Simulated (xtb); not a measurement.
F3Y (SMILES [F][Y]([F])[F]), singlet, from a rough starting geometry (GFN-xTB shapes and energies of metal compounds can be far from the true ones).

Input for xtb:
```
$ xtb mol.xyz --gfn 2 --opt vtight --json

# file mol.xyz
4

Y      0.04190899     0.00925527    -0.00495207
F     -1.56055086    -0.95924700     0.07042664
F      0.06380752     1.73671493    -0.74299035
F      1.56573040    -0.66878403     0.64742463
```

Question: What total energy at the end of the optimisation does xtb with GFN2-xTB give?

Answer: -15.6021 Eh

Question: Predict the HOMO-LUMO gap from GFN2-xTB.

Answer: 2.51 eV

Question: What is the computed dipole moment (GFN2-xTB)?

Answer: 5.94 D
